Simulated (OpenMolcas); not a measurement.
# Rn4+: effect of the active space

- Program: OpenMolcas 26.06
- Method: CASSCF or its RAS form
- Basis: ANO-RCC-VQZP
- Scalar Hamiltonian: DKH2, point nucleus
- Spin-orbit coupling: RASSI with atomic mean-field integrals over the reference wave functions, term energies averaged over their components

A. 2 electrons in 3 orbitals (6p); 2S+1 = 3 even, 3 roots; 2S+1 = 1 even, 6 roots; cost roughly 9 core-seconds
B. 4 electrons in 4 orbitals (6s 6p); 2S+1 = 3 even, 6 roots; 2S+1 = 1 even, 11 roots; 2S+1 = 5 odd, 1 root; 2S+1 = 3 odd, 9 roots; 2S+1 = 1 odd, 8 roots; cost about 50 core-seconds
C. 4 electrons in 8 orbitals (6s 6p 7s 7p); 2S+1 = 3 even, 3 roots; 2S+1 = 1 even, 11 roots kept (CI in the orbitals of an earlier block); 2S+1 = 5 odd, 1 root; 2S+1 = 3 odd, 9 roots; 2S+1 = 1 odd, 8 roots; cost of the order of 50 core-seconds
D. 2 electrons in 9 orbitals (RAS2 6p; RAS3 6d 7s, at most 1 electron); 2S+1 = 3 even, 3 roots; 2S+1 = 1 even, 6 roots; 2S+1 = 3 odd, 18 roots; 2S+1 = 1 odd, 18 roots; cost roughly 40 core-seconds
E. 4 electrons in 9 orbitals (RAS2 6s 6p; RAS3 6d, at most 2 electrons); 2S+1 = 3 even, 6 roots; 2S+1 = 1 even, 11 roots; 2S+1 = 5 odd, 1 root; 2S+1 = 3 odd, 8 roots; 2S+1 = 1 odd, 8 roots; cost of the order of 60 core-seconds

Energies in eV above 6s² 6p² ³P₀.

| Level | A | B | C | D | E |
| --- | --- | --- | --- | --- | --- |
| 6s² 6p² ³P₀ | 0.0000 | 0.0000 | 0.0000 | 0.0000 | 0.0000 |
| 6s² 6p² ³P₁ | 3.4716 | 3.5641 | 3.5059 | 3.4716 | 3.4798 |
| 6s² 6p² ¹S₀ | 10.7809 | 10.3940 | 10.2737 | 10.7809 | 10.4319 |

Among A to E the level of the table that moves most is 6s² 6p² ¹S₀, by 4100 cm-1 (lowest in C, highest in A).

Spin-orbit splittings of 6p shells tend to come out small when the coupling is added on scalar orbitals. With the s shell closed, the reference lacks s² → p² mixing (holds for A; D). Terms from blocks run as CI alone lack orbitals of their own (holds for C). The run also gave levels led by 6s² 6p 7s, which use shells meant for correlation; these and all levels above them are left out (holds for C). The run also gave levels led by 6s 6p² 6d, 6s² 6p 6d, which use shells meant for correlation; these and all levels above them are left out (holds for E). Levels of configurations outside the active space are missing. The table leaves out levels that lie high or whose names do not pair safely across all columns.
